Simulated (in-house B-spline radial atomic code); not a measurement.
A run on Ra⁻ that did not converge. Method: scalar-relativistic (X2C) wB97X, spin-polarised, spherical fractional occupations, Fermi nucleus of rms radius 5.7211 fm; computed with a B-spline radial code for spherical atoms.

Command:
```bash
python run_scf.py task.json out
```
Settings (nuclear radius in fm, mass in u):
```
Z                88
configuration    [Rn] 6d1 7s2
hamiltonian      x2c
method           wb97x
spin_polarised   True
nucleus          fermi
rms_radius       5.7211
atomic_mass      226.02541
speed_of_light   137.035999084
```

First and last ten iterations of the last attempt (damped for 15 steps, keeping 80 % of the old Fock matrix, then DIIS):
```
 iter        energy (Eh)    residual
    1      -24981.589430    1.19e+00
    2      -24982.582201    1.19e-01
    3      -24982.840340    7.99e-02
    4      -24982.885526    5.76e-02
    5      -24982.904762    4.18e-02
    6      -24982.913656    3.06e-02
    7      -24982.917999    2.31e-02
    8      -24982.920270    1.77e-02
    9      -24982.920899    1.36e-02
   10      -24982.921972    1.05e-02
  111      -24982.919202    2.06e-03
  112      -24982.919019    2.25e-03
  113      -24982.920392    1.70e-03
  114      -24982.920561    2.36e-03
  115      -24982.921061    1.57e-03
  116      -24982.920890    1.90e-03
  117      -24982.920835    2.11e-03
  118      -24982.922889    7.75e-04
  119      -24982.923075    1.19e-03
  120      -24982.923297    2.47e-03
 not converged after 120 iterations
```

The smallest residual met was 5.2e-04; the threshold is about 9e-07. No energy from this run should be used.Radii and densities under X2C are those of the two-component orbitals, without the picture-change correction, which makes inner s shells of heavy atoms about 5 % too small.

Timing: the run behind this lasted 32 s of wall time on one thread (processor not recorded).
